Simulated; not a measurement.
`CCc1cccc(C)c1` and `Cc1ccccc1` differ in one atom or group.

PBE0-D4/def2-TZVP geometries, multiplicity 1. Each molecule was computed in one conformer, which needn't be the lowest.

```
                                          property  `CCc1cccc(C)c1`
               HOMO–LUMO gap (PBE/def2-TZVPP) / eV             4.83
             HOMO energy (ωB97M-V/def2-TZVPP) / eV            -8.84
               HOMO energy (B3LYP/def2-TZVPP) / eV            -6.56
size of the dipole moment (ωB97M-V/def2-TZVPP) / D             0.36
              HOMO–LUMO gap (PBE0/def2-TZVPP) / eV             6.70
                 HOMO energy (PBE/def2-TZVPP) / eV            -5.81
```

**Question.** What does the change do to each property? (Best estimate.)

**Answer.** Computed: 
```tsv
property	`Cc1ccccc1`	shift
HOMO–LUMO gap (PBE/def2-TZVPP) / eV	4.92	0.09
HOMO energy (ωB97M-V/def2-TZVPP) / eV	-9.02	-0.18
HOMO energy (B3LYP/def2-TZVPP) / eV	-6.73	-0.17
size of the dipole moment (ωB97M-V/def2-TZVPP) / D	0.38	0.02
HOMO–LUMO gap (PBE0/def2-TZVPP) / eV	6.80	0.10
HOMO energy (PBE/def2-TZVPP) / eV	-5.98	-0.17
```

With PBE0 the HOMO falls by 0.18 eV and the LUMO falls by 0.08 eV, so the gap widens by about 0.10 eV. PBE moves the HOMO by -0.17 eV and ωB97M-V by -0.18 eV. Dipoles are sizes alone; their direction can turn.

Positive LUMOs are unbound, so they and the gaps depend on the basis.

B3LYP here is the variant with VWN-RPA as its local correlation; programs differ in this.

Wall-clock times of runs on species here (15 to 21 atoms): PBE0-D4/def2-TZVPP single point (2 runs), 2.5 to 7.5 s each; wB97M-V/def2-TZVPP single point (2 runs), 5.5 to 6 s each; B97M-V/def2-TZVPP single point (2 runs), 3.9 to 12 s each; PBE0-D4/def2-TZVP relaxation (2 runs), 9.5 to 17 s each; PBE0-D4/def2-TZVP vibrational analysis, 3.3 min. They ran on one NVIDIA H100 GPU, with 2 threads of AMD EPYC 7R13. The hosts and some GPUs were shared, and the program was a development build.
